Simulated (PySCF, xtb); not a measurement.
C₄H₉ClSi, SMILES [SiH3]C[C@@H]1C[C@@H]1Cl.

GFN2-xTB run with xtb 6.7.1 at its own geometry gives an orbital gap of 5.66 eV and a dipole moment of 1.92 D.

The structure is a stationary point at B3LYP-D3(BJ)/def2-SVP. The structure was generated by enumeration; whether it is a known compound was not checked. Other conformers were not sampled.

**Question.** What does PBE/def2-TZVP run with PySCF give? (The exact figures need the calculation; the answer reports its results.)

**Answer.** gap 5.94 eV (levels -6.40 and -0.45 eV), dipole 1.39 D.
